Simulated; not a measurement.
The gradient vanishes at this geometry of Ge2H6Si2.

```xyz
10

Si     2.7305     0.1190    -0.1791
Ge    -1.4762     1.1722     0.2129
Ge    -1.3842    -1.2969    -0.0252
Si     0.5803     0.0253    -0.0380
H      3.4820     1.4041    -0.1109
H      3.5752    -1.0966    -0.3521
H     -2.0391     2.0179    -0.9552
H     -1.8622     1.7796     1.5836
H     -1.8916    -1.9432    -1.3373
H     -1.7146    -2.1815     1.2015
```
Charge 0, spin multiplicity 1.

**Question.** Minimum or saddle, according to PBE/def2-TZVP, restricted as run?

**Answer.** First-order saddle, 106i cm⁻¹. Vibrational wavenumbers (cm⁻¹): 106i, 54, 208, 210, 251, 287 (the lowest ones). The lowest imaginary mode moves mainly Si4, Si1, H6, H5, H10. Stepping along it and relaxing lowers the energy by 5.33 kcal/mol: the bonds are kept (that point against this one: Si–Si 2.21 against 2.16 Å; Ge–Si 2.41 against 2.37 Å; sorted bond angles differing by up to 43°; Ge–Ge–Si–Si torsions 99° against 180°), and the point group is then Cs (minimum). Another start of this set ends 24.2 kcal/mol lower than the final point (bonds 1 Ge–Ge, 2 Ge–H, 4 Ge–Si, 4 H–Si; Cs).
